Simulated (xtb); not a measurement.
Someone meant to run GFN2-xTB (xtb 6.7.1) on C₇H₁₂O₂, singlet, geometry from GFN2-xTB, atoms displaced at random by about 0.06 Å a coordinate.

xtb was given this input:
```
$ xtb mol.xyz --gfn 2 --chrg 0 --uhf 0 --opt --iterations 3 --json

# file mol.xyz
21

C      3.47968035    -0.33621391     0.17761855
C      2.25205542    -0.79164788    -0.17841301
C      1.10503330     0.00481685     0.21756138
O      1.05294656     1.01268530     0.67800229
O     -0.02233413    -0.55261465    -0.33758995
C     -1.36200337    -0.07246134    -0.14953278
C     -1.47395323     1.29759931    -0.92240759
C     -1.66628925     0.07457711     1.34016167
C     -2.31913516    -1.07012377    -0.67775606
H      4.36630727    -0.87080895    -0.12929669
H      3.58230906     0.50167146     0.55902695
H      2.08341185    -1.62033142    -0.66912763
H     -2.66095854     1.68082386    -0.75639464
H     -0.89966337     2.22759117    -0.36223806
H     -1.22769015     1.21962538    -1.83037392
H     -1.57449197    -0.89033224     1.89742338
H     -2.78028266     0.39737359     1.49096507
H     -0.94537178     0.86088863     1.82992457
H     -2.12737257    -1.32457395    -1.79178530
H     -3.37294648    -0.81405594    -0.65882009
H     -2.15922861    -2.05247405    -0.18441615
```

Output, abridged:

```
          :  Broyden damping             0.4000000          :
          :  net charge                          0          :
          :  unpaired electrons                  0          :
          ...................................................

 iter      E             dE          RMSdq      gap      omega  full diag
   1    -29.5064733 -0.295065E+02  0.410E+00    4.15       0.0  T
   2    -29.5674308 -0.609575E-01  0.218E+00    3.58       1.0  T
   3    -29.5672250  0.205778E-03  0.113E+00    3.64       1.0  T

   *** convergence criteria cannot be satisfied within 3 iterations ***

         #    Occupation            Energy/Eh            Energy/eV
      -------------------------------------------------------------
         1        2.0000           -0.7396435             -20.1267
       ...           ...                  ...                  ...
        20        2.0000           -0.4582859             -12.4706
        21        2.0000           -0.4555721             -12.3967
        22        2.0000           -0.4471525             -12.1676
        23        2.0000           -0.4395319             -11.9603
        24        2.0000           -0.4356389             -11.8543
ERROR STOP

Error termination. Backtrace:
        25        2.0000           -0.4194222             -11.4131
        26        2.0000           -0.4067711             -11.0688 (HOMO)
        27                         -0.2730243              -7.4294 (LUMO)
        28                         -0.1453156              -3.9542
        29                         -0.0418622              -1.1391
        30                          0.0083866               0.2282
        31                          0.0158594               0.4316
       ...                                ...                  ...
        48                          1.0738625              29.2213
      -------------------------------------------------------------
                  HL-Gap            0.1337468 Eh            3.6394 eV
             Fermi-level           -0.3398977 Eh           -9.2491 eV

########################################################################
[ERROR] Program stopped due to fatal error
-3- Single point calculation terminated
-2- xtb_calculator_singlepoint: Electronic structure method terminated
-1- scf: Self consistent charge iterator did not converge
########################################################################

abnormal termination of xtb
```

Why isn't this the intended calculation, and what should change?

--iterations 3 is too few SCF cycles. The run doesn't converge: `-1- scf: Self consistent charge iterator did not converge`. Mend: leave the default.
```diff
-$ xtb mol.xyz --gfn 2 --chrg 0 --uhf 0 --opt --iterations 3 --json
+$ xtb mol.xyz --gfn 2 --chrg 0 --uhf 0 --opt --json
```
The mended run converges to -29.22912 Eh.
